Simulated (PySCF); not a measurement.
Isomers of C6H6NOP.

All values: PBE0/pcSseg-1 (PySCF) at GFN2-xTB geometries, gas phase, one conformer each.

(1) Rank by the highest Hirshfeld charge on any atom, highest value first.
A. `[CH3:1][C:2](=[O:3])[c:4]1[cH:5][n:6][cH:7][p:8][cH:9]1` with C1–C2–C4–C5 3°
B. `[CH3:1][C:2](=[O:3])[c:4]1[n:5][cH:6][cH:7][cH:8][p:9]1` with C1–C2–C4–N5 0°
C. `[CH3:1][c:2]1[cH:3][n:4][cH:5][p:6][c:7]1[CH:8]=[O:9]` with P6–C7–C8–O9 180°
D. `[CH2:1]=[CH:2][C:3]1=[CH:4][P@:5]1(=[O:6])[CH2:7][C:8]#[N:9]` with C1–C2–C3–C4 180°, C4–P5–C7–C8 -126°

(2) Rank by dipole moment, highest first.
A. `[CH3:1][c:2]1[cH:3][n:4][cH:5][p:6][c:7]1[CH:8]=[O:9]` with P6–C7–C8–O9 180°
B. `[CH3:1][C:2](=[O:3])[c:4]1[n:5][cH:6][cH:7][cH:8][p:9]1` with C1–C2–C4–N5 0°
C. `[CH3:1][c:2]1[cH:3][p:4][c:5]([CH:6]=[O:7])[cH:8][n:9]1` with P4–C5–C6–O7 0°
D. `[CH2:1]=[CH:2][C:3]1=[CH:4][P@:5]1(=[O:6])[CH2:7][C:8]#[N:9]` with C1–C2–C3–C4 180°, C4–P5–C7–C8 -126°
E. `[CH3:1][C:2](=[O:3])[c:4]1[cH:5][cH:6][p:7][cH:8][n:9]1` with C1–C2–C4–C5 180°

(3) Rank by HOMO energy, lowest first.
A. `[CH3:1][C:2](=[O:3])[c:4]1[n:5][cH:6][cH:7][cH:8][p:9]1` with C1–C2–C4–N5 0°
B. `[CH3:1][C:2](=[O:3])[c:4]1[cH:5][n:6][cH:7][p:8][cH:9]1` with C1–C2–C4–C5 3°
C. `[CH3:1][C:2](=[O:3])[c:4]1[cH:5][n:6][cH:7][cH:8][p:9]1` with C1–C2–C4–C5 0°
D. `[CH2:1]=[CH:2][C:3]1=[CH:4][P@:5]1(=[O:6])[CH2:7][C:8]#[N:9]` with C1–C2–C3–C4 180°, C4–P5–C7–C8 -126°

Answers

(1) D (+0.398 e), A (+0.166 e), B (+0.149 e), C (+0.118 e).

(2) D (5.21 D), B (3.82 D), C (3.05 D), E (1.79 D), A (0.92 D).

(3) D (-7.76 eV), C (-7.58 eV), B (-7.34 eV), A (-7.01 eV).

All values together:

```csv
SMILES,μ (D),HOMO (eV),LUMO (eV),lowest IAO charge (e),highest IAO charge (e),lowest Hirshfeld charge (e),highest Hirshfeld charge (e)
C=CC1=C[P@]1(=O)CC#N,5.21,-7.76,-1.98,-0.868 (O),+1.472 (P),-0.378 (O),+0.398 (P)
CC(=O)c1cpccn1,2.92,-7.31,-2.55,-0.474 (C),+0.442 (P),-0.223 (O),+0.163 (C)
CC(=O)c1ccpcn1,1.79,-7.26,-2.76,-0.474 (C),+0.377 (C),-0.226 (O),+0.160 (C)
CC(=O)c1ncccp1,3.82,-7.01,-2.53,-0.473 (C),+0.411 (P),-0.228 (O),+0.149 (C)
CC(=O)c1cnccp1,1.75,-7.58,-2.72,-0.477 (C),+0.498 (P),-0.229 (O),+0.170 (P)
CC(=O)c1cncpc1,1.72,-7.34,-2.40,-0.480 (C),+0.383 (C),-0.218 (O),+0.166 (C)
Cc1cncpc1C=O,0.92,-7.45,-2.87,-0.424 (C),+0.356 (P),-0.198 (O),+0.118 (P)
Cc1cpc(C=O)cn1,3.05,-7.60,-2.82,-0.433 (C),+0.496 (P),-0.226 (O),+0.175 (P)
```

Conformers: `[CH2:1]=[CH:2][C:3]1=[CH:4][P@:5]1(=[O:6])[CH2:7][C:8]#[N:9]` with C1–C2–C3–C4 180°, C4–P5–C7–C8 -126°; `[CH3:1][C:2](=[O:3])[c:4]1[cH:5][p:6][cH:7][cH:8][n:9]1` with C1–C2–C4–C5 180°; `[CH3:1][C:2](=[O:3])[c:4]1[cH:5][cH:6][p:7][cH:8][n:9]1` with C1–C2–C4–C5 180°; `[CH3:1][C:2](=[O:3])[c:4]1[n:5][cH:6][cH:7][cH:8][p:9]1` with C1–C2–C4–N5 0°; `[CH3:1][C:2](=[O:3])[c:4]1[cH:5][n:6][cH:7][cH:8][p:9]1` with C1–C2–C4–C5 0°; `[CH3:1][C:2](=[O:3])[c:4]1[cH:5][n:6][cH:7][p:8][cH:9]1` with C1–C2–C4–C5 3°; `[CH3:1][c:2]1[cH:3][n:4][cH:5][p:6][c:7]1[CH:8]=[O:9]` with P6–C7–C8–O9 180°; `[CH3:1][c:2]1[cH:3][p:4][c:5]([CH:6]=[O:7])[cH:8][n:9]1` with P4–C5–C6–O7 0°.

Time and hardware: 8 timed runs behind this (PBE0/pcSseg-1 NMR shielding; inputs of 15 atoms) needed 26 to 94 s of wall time each (median 43 s), on one thread of various Arm Neoverse processors (where recorded). Some hosts were shared, so the times are rough.
